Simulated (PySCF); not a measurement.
Several structures and their simulated spectra, in scrambled order.

A. SMILES c1c(C#C)ccc2c1C2
B. fumaronitrile (C(/C=C/C#N)#N)
C. `CN(C)[Si@@H](C#N)[SiH2][SiH3]`
D. `F[C@@H]1C=CO/C1=C/Cl`

Spectrum 1. 1H NMR (400 MHz, computed): δ 5.39 (m, 1H), 3.73 (m, 3H), 3.46 (m, 1H), 3.39 (m, 1H), 2.67 (s, 6H). 13C{1H} NMR (computed): δ 125.9 (C), 42.7 (CH3).

Spectrum 2. 1H NMR (400 MHz, computed): δ 6.75 (m, 1H), 6.59 (m, 1H), 6.48 (m, 1H), 5.71 (m, 1H). 13C{1H} NMR (computed): δ 164.6 (C), 156.9 (CH), 119.3 (CH), 110.0 (CH), 93.4 (CH).

Spectrum 3. 1H NMR (400 MHz, computed): δ 6.23 (s, 2H). 13C{1H} NMR (computed): δ 127.7 (CH), 120.8 (C).

Spectrum 4. 1H NMR (400 MHz, computed): δ 7.73 (d, 1H), 7.70 (s, 1H), 7.52 (d, 1H), 3.48 (s, 2H), 2.72 (s, 1H). 13C{1H} NMR (computed): δ 141.5 (CH), 134.2 (C), 133.3 (C), 127.4 (C), 123.8 (CH), 118.5 (CH), 90.1 (C), 85.6 (CH), 22.8 (CH2).

[PySCF 2.14: geometry: GFN2-xTB; J: B3LYP/pcJ-1; GIAO PBE0/pcSseg-1 shieldings; relativity neglected; in vacuum; fast rotation and ring inversion assumed for equivalent nuclei; one computed conformer]

Chemical shifts δ = σref − σ; 1H (31.72 ppm), 13C (186.93 ppm) vs TMS, all at this level. Multiplet labels drop J under 1 Hz and among equivalent protons, and merge close values. Unscaled 3J(H,H) run several per cent high. Splittings of carbon signals by F and P are missing where no couplings were computed. Where no couplings were computed, multiplicities follow the n + 1 count of equivalent neighbours, and m marks all less simple cases (inequivalent or close neighbours, rings, F or P nearby). Shifts are as computed. Against solution values, carbons near 30 ppm lie about +3 ppm off and those near 130 ppm about +5 ppm; carbons on Cl a further +6 ppm. Of 1211 compounds with measured shifts, 218 miss one by over three times the rms of a fit or turn the order of signals round; such compounds aren't used in these exercises. Carbons bonded to Cl come out too deshielded.

Match each spectrum to its structure.

## Answers

1–C, 2–D, 3–B, 4–A.

- Spectrum 1 (C): 2 13C signals; δC 125.9 is a nitrile carbon; δC 42.7 is a methyl carbon bonded to N.
- Spectrum 2 (D): 5 13C signals; δC 164.6 is an alkene carbon bearing oxygen; δC 156.9 is an alkene carbon bearing oxygen.
- Spectrum 3 (B): 2 13C signals; δC 127.7 is an alkene CH; δC 120.8 is a nitrile carbon.
- Spectrum 4 (A): 9 13C signals; δC 90.1 is an alkyne carbon; δC 85.6 is a terminal alkyne carbon.

Wall time of the runs: B3LYP/pcJ-1 indirect spin-spin coupling (8 atoms), 23 s; PBE0/pcSseg-1 NMR shielding (4 runs, 8 to 20 atoms), 5.8 to 44 s each. They ran on one thread of Arm Neoverse N1 or Intel Xeon Platinum 8488C (where recorded). Each time covers all that its run computed. Some hosts were shared with other jobs.
